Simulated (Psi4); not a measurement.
CaF2, singlet, at a GFN2-xTB geometry (such geometries of metal compounds can be far from the true shape).

Here is a job for Psi4.
```
memory 2 GB

molecule {
0 1
Ca    0.48463727   -0.07969732   -0.18176975
F    -0.72534756    1.23563849   -0.79918929
F    -0.35162414   -1.05853334    1.20312207
}

set {
  basis def2-svp
}

energy('revpbe')
print_variables()
```

**Question.** What does this run give for the dipole moment, total energy, number of basis functions, nuclear repulsion energy?

**Answer.** 
dipole moment: 6.51 D
total energy: -876.999724 Ha
number of basis functions: 52
nuclear repulsion energy: 114.7209 Eh
